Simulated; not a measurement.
A set of 12 reactions (substitution), with CCSD(T)/CBS values in kJ/mol:

```
                                                                                        reaction     ΔE
                                          `S/C=[CH]\[GeH3]` + `O[SiH3]` → `[SiH3]O/C=C\S` + GeH₄   53.4
                                                         `CC(N)[SeH]` + CH₃OH → `COC(C)N` + H₂Se   -4.4
                                     `FC(F)=CC(F)F` + `OC(F)(F)F` → `FC(F)OC(F)(F)F` + `C=C(F)F`   21.1
                                                        `F[SiH2]CBr` + HBr → `BrCBr` + `F[SiH3]`   68.2
                                                              `OB1OC1Br` + H₂S → `OB1OC1S` + HBr  -14.1
                               `CS[SiH2]N` + `F[SiH]([SiH3])S` → `CS[SiH](F)[SiH3]` + `N[SiH2]S`    2.9
                                                             `OCCCCCCO` + H–F → `OCCCF` + `CCCO`   42.3
                                                             `OB1OC1Br` + HCl → `OB1OC1Cl` + HBr    6.1
                                  `C[Si](C)(F)Cl` + `CNB[SiH3]` → `CN(C)B[SiH3]` + `C[SiH](F)Cl`   79.8
`CC(C)(C)C[Si](F)(F)F` + `[CH3][GeH]([NH2])[F]` → `[CH3][GeH]([F])[NH]C(C)(C)C` + `C[Si](F)(F)F`    7.9
                                                        `CC(N)[SeH]` + CH₃NH₂ → `CNC(C)N` + H₂Se   -2.3
                                                               `CCCOCCC` + H–F → `CCCOCF` + `CC`   16.8
```

Gas-phase electronic energies from the program, PBE0-D4/def2-TZVP geometries. CBS: MP2 limit from def2 TZ/QZ plus the TZ coupled-cluster correction, frozen cores. This one scheme is used for every species. Double bonds are as drawn, so ΔE can hold a change between cis and trans. Functionals use def2-TZVPP. For Br, Ge, Se outer-core shells are correlated without core-valence functions, which leaves a few kJ/mol of doubt a bond. Scalar relativity is left out up to krypton. One conformer a species, not always the lowest.

**Question.** Give the mean, mean absolute and largest difference (level minus CCSD(T)/CBS, kJ/mol) for: PBE-D4, r2SCAN-D4, PBE0-D4, ωB97X-V, B2PLYP, r2SCAN, PBE0, MP2/def2-TZVPP, CCSD/def2-TZVPP, CCSD(T)/def2-TZVPP, HF/def2-QZVPP, MP2/def2-QZVPP, SCS-MP2/def2-QZVPP, CCSD/CBS(def2). (Estimate.)

**Answer.** The program gave:
| level | mean | mean absolute | largest |
| --- | --- | --- | --- |
| PBE-D4 | -3.9 | 4.7 | -14.0 |
| r2SCAN-D4 | -5.0 | 6.2 | -17.8 |
| PBE0-D4 | -3.0 | 3.8 | -11.8 |
| ωB97X-V | -5.8 | 6.0 | -16.6 |
| B2PLYP | -4.6 | 4.9 | -18.5 |
| r2SCAN | -5.4 | 6.5 | -20.1 |
| PBE0 | -4.2 | 5.1 | -16.5 |
| MP2/def2-TZVPP | 1.8 | 2.5 | 6.4 |
| CCSD/def2-TZVPP | -2.3 | 2.8 | -7.2 |
| CCSD(T)/def2-TZVPP | -1.9 | 2.3 | -5.0 |
| HF/def2-QZVPP | -9.9 | 10.6 | -35.1 |
| MP2/def2-QZVPP | 2.8 | 3.4 | 8.5 |
| SCS-MP2/def2-QZVPP | -0.2 | 2.0 | -6.1 |
| CCSD/CBS(def2) | -0.4 | 1.1 | -3.4 |

The largest T1 diagnostic in the set is 0.014, for `OB1OC1S` (customary mark 0.02).

CCSD(T)/CBS is a level of theory with its own doubt, and the functionals carry their triple-zeta basis error, so these figures describe this set and don't rank the functionals.

Wall-clock times of runs on species here (2 to 22 atoms): PBE-D4/def2-TZVPP single point (42 runs), 0.2 to 6 s each on 2 to 6 threads, plus one NVIDIA H100 GPU for 4 of the runs; r2SCAN-D4/def2-TZVPP single point (42 runs), 0.45 to 7 s each on 2 to 6 threads, plus one NVIDIA H100 GPU for 4 of the runs; wB97X-V/def2-TZVPP single point (42 runs), 0.4 to 13 s each on 2 to 6 threads, plus one NVIDIA H100 GPU for 4 of the runs; MP2/def2-QZVPP single point (33 runs), 4.3 to 49 s each on 2 to 6 threads, plus one NVIDIA H100 GPU for 4 of the runs; PBE0-D4/def2-TZVP relaxation (42 runs), 0.6 to 65 s each on 2 to 6 threads, plus one NVIDIA H100 GPU for 4 of the runs; PBE0-D4/def2-TZVP vibrational analysis (34 runs), 1.2 s to 4.3 min each on 2 to 4 threads. They ran on various AMD EPYC, Arm Neoverse and Intel Xeon processors (where recorded). Some hosts and some GPUs were shared, and the program was a development build.
